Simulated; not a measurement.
```yaml
crystal:
  periodic: [false, false, false]
  atoms:
    - {symbol: Au, position_ang: [-0.215860, 0.101705, -0.009727]}
    - {symbol: Au, position_ang: [-1.080078, -1.347446, 2.020141]}
    - {symbol: Au, position_ang: [0.029093, 1.441630, -2.197795]}
    - {symbol: H, position_ang: [0.346159, -0.230945, 1.942607]}
    - {symbol: H, position_ang: [0.706874, 0.148122, -1.927932]}
basis:
  gaussian: {orbitals: def2-TZVPD}
total_charge: 1
hamiltonian: {xc: {name: wB97X}}
scf: {lower_state_search: off}
relax: {f_tol: 0.001, max_steps: 2}
```

```sh
$ dft run in.yaml --threads 2 --pin off --events-out ev --progress --plain --max-ram 4352MiB
```

It prints (some lines left out):

```
Functional definition: wB97X
1206 factors; their error is unknown
333 factors; integrals over basis functions are off by at most 4.1e-6 eV
mean field evaluation 1: about -11102.0195 eV, gradient 6.0e1 eV
mean field evaluation 2: about -11102.5995 eV, gradient 6.4e1 eV
mean field evaluation 4: about -11108.4555 eV, gradient 2.7e0 eV
mean field evaluation 8: about -11108.4607 eV, gradient 7.2e-1 eV
mean field evaluation 16: about -11108.5275 eV, gradient 5.3e-4 eV
mean field -11108.52753432 eV, -408.2308572560 hartree, gradient 7.9e-6 eV, S^2 0.000000; 0 other end points of the search recorded, 0 dependent functions left out
reference -11108.52749127 eV, -408.2308556739 hartree; 29, 29 occupied and 118, 118 virtual orbitals, 1206 factors
relax step   1: F+E_penalty+E_count = -11108.52753432 eV  Δ(F+E_penalty+E_count) = +0.000e0 eV  max|allowed force component| = 2.176e0 eV/Å  Δτ_max = 0.0000 Å  (20 SCF iters, accepted)
1206 factors; their error is unknown
333 factors; integrals over basis functions are off by at most 4.1e-6 eV
mean field evaluation 32: about -11109.0083 eV, gradient 1.1e-5 eV
mean field -11109.00831270 eV, -408.2485255354 hartree, gradient 2.1e-6 eV, S^2 0.000000; 0 other end points of the search recorded, 0 dependent functions left out
reference -11109.00827014 eV, -408.2485239713 hartree; 29, 29 occupied and 118, 118 virtual orbitals, 1206 factors
relax step   2: F+E_penalty+E_count = -11109.00831270 eV  Δ(F+E_penalty+E_count) = -4.808e-1 eV  max|allowed force component| = 6.010e-1 eV/Å  Δτ_max = 0.1949 Å  (32 SCF iters, accepted)
Error: geometry relaxation did not converge after 2 steps: max|allowed force component| = 6.01e-1 eV/Å (threshold 1.0e-3). Raise `relax.max_steps` over both its present limit and 2, loosen `relax.f_tol`, or start from a geometry closer to equilibrium. Where this run's directory can be resumed (`checkpoint.write`), a resume goes on for up to `relax.max_steps` more
```

Task: What is wrong with this run?

Result: The relaxation is allowed too few steps for its threshold. The SCF steps converged, but the relaxation ran out of steps.

The run behind this (5 atoms in its input) lasted 16 s of wall time on 2 threads of Intel Xeon Platinum 8375C. The host was shared, so the time is rough. The program was a development build.
